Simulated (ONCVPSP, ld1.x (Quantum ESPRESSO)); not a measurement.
Hardness and transferability of assorted potentials

Generated with ld1.x 7.5 (TM, RRKJ, ultrasoft, PAW), atompaw 4.2 or ONCVPSP 4.0.1. The cutoff is in Ry: for ld1.x and atompaw files where the sum of valence levels is converged to 10 mRy in a Bessel basis, for ONCV files where the hardest occupied wave has 1 mHa per electron of residual kinetic energy. The error is the largest all-electron minus pseudo excitation energy over each file’s own four to seven test configurations (ionisations up to +4, promotions, holes and added fractions of an electron), all of which were solved. The labels leave out finer settings (local radius, basis sizes, second energies), which also bear on the numbers. Spin-polarised tests are not counted. The rows are a selection from randomly drawn settings: files with unsolved tests, undetermined cutoffs or missed reference levels are left out.

A true bound ghost makes a file unfit for plane-wave use even where its test errors are small: the radial tests pick states by their node count and pass the ghost by.

```tsv
element	potential	cutoff (Ry)	largest error (meV)	bound ghosts
Be	ONCV, PBE, scalar-relativistic, rc 0.65/0.60/0.50 (spd), local smoothed, core correction no, reference 1s2 2s1, qcut 18.3/13.9/21.8, projectors 3/2/2	246	+0.9	none
C	ONCV, PBE, scalar-relativistic, rc 1.35/1.60/1.40 (spd), local smoothed, core correction yes, reference 2s2 2p2, qcut 4.9/4.7/6.9, projectors 2/2/2	67	+713	none
Mg	ONCV, PBE, scalar-relativistic, rc 1.00/0.75 (sp), local smoothed, core correction yes, reference 2s2 2p6 3s2, qcut 9.1/16.8, projectors 2/1	225	-4.2	none
Rh	TM, PBE, scalar-relativistic, rc 2.35/2.85/1.30 (spd), local s, core correction no, reference 4d8 5s0.5 5p0.5	70	-1231	none
Gd	ONCV, Wu-Cohen, scalar-relativistic, rc 3.80/3.70/2.50/1.25 (spdf), local smoothed, core correction no, reference 4f7 5d2 6s1, qcut 1.8/2.2/3.4/11.4, projectors 2/2/2/2	163	-1116	s, p, d
Ir	ONCV, LDA (Perdew-Wang 92), scalar-relativistic, rc 1.55/1.75/1.55 (spd), local smoothed, core correction yes, reference 5s2 5p6 5d7 6s2, qcut 8.5/9.7/6.6, projectors 2/2/1	53	-14	none
Bi	ONCV, LDA (Perdew-Zunger), scalar-relativistic, rc 1.70/1.76/1.10/0.55 (spdf), local smoothed, core correction yes, reference 4f14 5d10 6s2 6p3, qcut 3.6/3.2/10.3/30, projectors 2/3/2/2	810	-13	s, p, d
No	ONCV, LDA (Perdew-Zunger), scalar-relativistic, rc 1.95/2.45/1.85/1.10 (spdf), local smoothed, core correction no, reference 5f13 6s2 6p6, qcut 6/5.1/5.7/14.6, projectors 2/2/1/2	172	-57	s, p, d, f
```

**Question.** Fill in the row for Hf: ONCV, PBE, scalar-relativistic, rc 2.20/2.05/3.00 (spd), local smoothed, core correction yes, reference 5s2 5p6 5d2.5 6s1.5, qcut 4.9/7.2/5.6, projectors 2/2/2.

**Answer.** cutoff 20 Ry, largest error +2.7 meV, bound ghosts: none.

Cost: 9 timed runs behind this needed 2.1 to 9.9 s of wall time each (median 4.7 s), on one thread (processor not recorded).
